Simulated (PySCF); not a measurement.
Bonds: Ru1-C2, Ru1-C3, Ru1-C4, Ru1-C5, Ru1-C6, Ru1-C12, Ru1-C14, Ru1-Ge16, C2-C3, C2-C6, C3-C4, C4-C5, C5-C6, C12-O13, C14-O15. C2 carries H7; C3 carries H8; C4 carries H9; C5 carries H10; C6 carries H11; Ge16 carries H17, H18, H19.

Geometry: PBE0-D3(BJ)/def2-SVP; GIAO shifts from PySCF, gas phase, scalar relativity only through the core potential, averaged over equivalent atoms.

At B3LYP/pcSseg-1 (pcSseg-2 on Ge, def2-TZVP on Ru) (296 basis functions, 4.8 min wall time (4.3 min CPU) on 1 thread of an Intel Xeon, shared host):
| atoms | δ (ppm) |
| --- | --- |
| C12/C14 | 224.2 |
| C2/C3/C4/C5/C6 | 90.8 |
| H7/H8/H9/H10/H11 | 4.92 |
| H17/H18/H19 | 3.87 |
| O13/O15 | 406.5 |

Referencing at the same level of theory: TMS for 13C (σ = 179.24 ppm), 1H (σ = 31.38 ppm); 17O (σ = 334.04 ppm) against H2O.

Task: Estimate the result of repeating the calculation with PBE0/pcSseg-1 (pcSseg-2 on Ge, def2-TZVP on Ru).

Result: 
| atoms | δ at PBE0/pcSseg-1 (pcSseg-2 on Ge, def2-TZVP on Ru) | change |
| --- | --- | --- |
| C12/C14 | 223.8 | -0.4 |
| C2/C3/C4/C5/C6 | 89.9 | -0.9 |
| H7/H8/H9/H10/H11 | 4.99 | +0.07 |
| H17/H18/H19 | 3.90 | +0.03 |
| O13/O15 | 405.0 | -1.5 |

References, each an isolated molecule treated in the same way: 13C (σref 184.41) and 1H (σref 31.27) against TMS; 17O (σref 334.56) vs H2O.

The largest change is at O13/O15 (oxygen bonded to C). Cost: 296 basis functions, 6.6 min wall time on 1 thread of an Intel Xeon, shared host.

Ru is described by an effective core potential, so it has no shielding of its own here; spin–orbit effects on the atoms bonded to it, which can be large, are absent, and the values of these neighbours are rough. Relativistic effects, spin–orbit coupling among them, are left out; they matter for Ge and for the light atoms bonded to it. The averaged C atoms aren't alike in the static structure (σ from 77 to 95 ppm); the average presumes fast exchange among these sites. Unscaled 17O shifts of doubly bonded oxygen tend to come out too high, by tens of ppm or more. Experimental scales use liquid or dissolved standards, which lie at an offset from isolated H2O (liquid H2O: subtract about 36 ppm).
